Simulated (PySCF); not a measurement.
BiI3, charge -1, doublet, geometry from GFN2-xTB (such geometries of metal compounds can be far from the true shape) (a state made from the parent by changing its charge; the spin is typed, not shown lowest) (core potentials on Bi, I).

PySCF was given this input:
```python
from pyscf import gto, scf, dft

mol = gto.Mole()
mol.atom = '''
    Bi   -0.00000000    0.00000000    0.00000000
    I     0.50849353   -2.92869248   -0.04117158
    I     2.28231209    1.90454909    0.03528025
    I    -2.79080562    1.02414339    0.00589133
'''
mol.basis = 'def2-tzvp'
mol.ecp = {'Bi': 'def2-tzvp', 'I': 'def2-tzvp'}
mol.charge = -1
mol.spin = 1
mol.verbose = 4
mol.build()

mf = dft.UKS(mol)
mf.xc = 'scan'
mf = mf.density_fit(auxbasis='def2-universal-jkfit')
mf.kernel()
```

Problem. Give the <S^2> at the level DF-SCAN/def2-TZVP (PySCF).

Solution. 0.754

Problem. Give the total energy at the level DF-SCAN/def2-TZVP.

Solution. -1108.4048 Eh

Problem. What number of basis functions does DF-SCAN/def2-TZVP give?

Solution. 200

Problem. Give the Mulliken (on the basis functions themselves) charges in atom order at the level DF-SCAN/def2-TZVP.

Solution. Bi1 0.50, I2 -0.50, I3 -0.50, I4 -0.50

Problem. What is the computed nuclear repulsion energy (DF-SCAN/def2-TZVP)?

Solution. 499.7595 Eh

Problem. Estimate the HOMO energy that DF-SCAN/def2-TZVP returns for this input.

Solution. -1.43 eV

These values belong to the state on which the SCF converged, which isn't shown to be the lowest.

Problem. Roughly what does it cost on one core?

Solution. around 100 core-seconds (rough).
